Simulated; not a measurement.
A geometry optimisation of CH4FInS with BLYP-D3(BJ)/def2-SVP

The starting geometry of this gas-phase singlet was optimised with GFN2-xTB.

```yaml
atoms:
  - { symbol: C, position_ang: [0.2212, 0.3613, 2.2033] }
  - { symbol: F, position_ang: [-1.4766, -2.2797, 2.3487] }
  - { symbol: In, position_ang: [-1.6467, -0.6198, 3.8289] }
  - { symbol: S, position_ang: [-0.0405, -0.4071, 0.6087] }
  - { symbol: H, position_ang: [-0.6854, -1.5011, 1.0999] }
  - { symbol: H, position_ang: [0.4360, 1.4102, 1.9780] }
  - { symbol: H, position_ang: [1.1301, -0.0751, 2.6303] }
  - { symbol: H, position_ang: [1.0777, -1.1310, 0.3403] }
```

Task: Predict what it relaxes into with BLYP-D3(BJ)/def2-SVP.

Result: A new bond forms, giving a structure given below by its coordinates. Distances that change by over a tenth: F2–In3 (2.23 → 2.57 Å), S4–H5 (1.36 → 1.95 Å). Contacts that close: F2–H5 (1.67 → 1.00 Å).

The energy falls by 0.62 eV over 13 steps:

```
step  E − E(last) (eV)
   1             0.623
   2             0.463
   4             0.295
   5             0.181
   6             0.035
   8             0.001
   9             0.000
  10             0.000
  12             0.000
  13             0.000
```

Final geometry (Å):

```yaml
atoms:
  - { symbol: C, position_ang: [0.2201, 0.3160, 2.2022] }
  - { symbol: F, position_ang: [-1.3507, -2.3562, 2.2308] }
  - { symbol: In, position_ang: [-1.6350, -0.2531, 3.6816] }
  - { symbol: S, position_ang: [-0.0793, -0.3973, 0.5332] }
  - { symbol: H, position_ang: [-0.8598, -1.9131, 1.4798] }
  - { symbol: H, position_ang: [0.4853, 1.3871, 2.1075] }
  - { symbol: H, position_ang: [1.0663, -0.2212, 2.6803] }
  - { symbol: H, position_ang: [1.1690, -0.8045, 0.1225] }
```

Frequencies at the end are all real (lowest 73 cm⁻¹). Atoms past krypton carry core potentials, without spin–orbit terms. Run with an electronic-structure code, 110 s on 1 thread of AMD EPYC (Zen 3), with other jobs on the host.
